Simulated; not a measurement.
`CB(O)[SiH2][SiH3]` + `O[CH2][ZnH]` → `[SiH3]O[CH2][ZnH]` + `CB(O)[SiH3]`  (cleavage of the Si–Si bond)

Program: an electronic-structure code. Geometries: PBE0-D4/def2-TZVP. ΔE: electronic, gas phase. CCSD(T)/CBS is the MP2 limit (def2-TZVPP, def2-QZVPP) plus CCSD(T) − MP2 in def2-TZVPP, frozen cores. Functionals use def2-TZVPP. Scalar relativity is left out up to krypton. Each species was taken in one conformer, which may not be the lowest.

`CB(O)[SiH2][SiH3]`:

Cartesian coordinates in Å:
```
C 1.843 -1.057 0.186
B 0.676 -0.732 -0.802
O 0.369 -1.658 -1.748
Si -0.399 0.998 -0.659
Si -1.714 0.973 1.278
H 1.481 -1.059 1.220
H 2.611 -0.276 0.148
H 2.313 -2.021 -0.020
H -0.352 -1.403 -2.330
H -1.308 1.175 -1.834
H 0.489 2.195 -0.590
H -0.846 0.814 2.478
H -2.662 -0.175 1.241
H -2.502 2.225 1.431
```

`O[CH2][ZnH]`:

```xyz
7

O     0.358   -0.511   -1.372
C    -0.020    0.474   -0.402
Zn    0.081   -0.199    1.452
H    -0.321   -1.187   -1.397
H    -0.994    0.917   -0.651
H     0.706    1.285   -0.512
H     0.191   -0.780    2.882
```

`[SiH3]O[CH2][ZnH]`:

```xyz
10

Si   -0.671   -1.506   -0.674
O     0.156   -0.088   -0.594
C     0.177    0.653    0.635
Zn    1.247    2.273    0.322
H    -0.505   -2.025   -2.053
H    -2.115   -1.293   -0.373
H    -0.137   -2.487    0.314
H     0.604    0.038    1.439
H    -0.847    0.902    0.944
H     2.092    3.532    0.040
```

`CB(O)[SiH3]`:

```xyz
11

C     0.763   -1.214    0.827
B    -0.185   -0.486   -0.181
O    -0.968   -1.256   -0.980
Si   -0.264    1.553   -0.313
H     1.806   -0.930    0.647
H     0.548   -0.898    1.854
H     0.683   -2.302    0.772
H    -1.529   -0.756   -1.579
H    -1.251    1.995   -1.345
H     1.061    2.126   -0.685
H    -0.664    2.169    0.984
```

Problem. Is it downhill or uphill in electronic energy at CCSD(T)/CBS, and by how much? (Estimate.)

Solution. The program gave: Downhill: ΔE = -20.9 kcal/mol.

Problem. What do these levels give: PBE-D4, MP2/def2-TZVPP, CCSD(T)/def2-TZVPP, HF/def2-QZVPP, HF/CBS(def2), MP2/CBS(def2)? (Estimate.)

Solution. The calculation gave: PBE-D4 -14.4, MP2/def2-TZVPP -23.0, CCSD(T)/def2-TZVPP -21.2, HF/def2-QZVPP -27.8, HF/CBS(def2) -27.9, MP2/CBS(def2) -22.6 kcal/mol.

Largest T1 diagnostic among the species: 0.014.

From PBE to PBE0 (25 % exact exchange), in def2-TZVPP and without D4, ΔE moves by −2.0 kcal/mol. In def2-TZVPP, CCSD(T) changes the Hartree–Fock value by +6.1 kcal/mol (the triples alone add +0.8 kcal/mol) and MP2 changes it by +4.4 kcal/mol.

Wall times of runs on species here (7 to 14 atoms): PBE-D4/def2-TZVPP single point (4 runs), 2.2 to 3.7 s each; PBE0-D4/def2-TZVPP single point (4 runs), 2.8 to 3.8 s each; PBE0-D4/def2-TZVP relaxation (4 runs), 22 to 63 s each; MP2/def2-QZVPP single point (2 runs), 25 to 36 s each; PBE0-D4/def2-TZVP vibrational analysis (3 runs), 85 s to 3.1 min each; CCSD(T)/def2-TZVPP single point (2 runs), 4.9 to 7.2 min each. They ran on 2 to 4 threads of various Arm Neoverse and Intel Xeon processors (where recorded). Some hosts were shared, so the times are rough. The program was a development build.
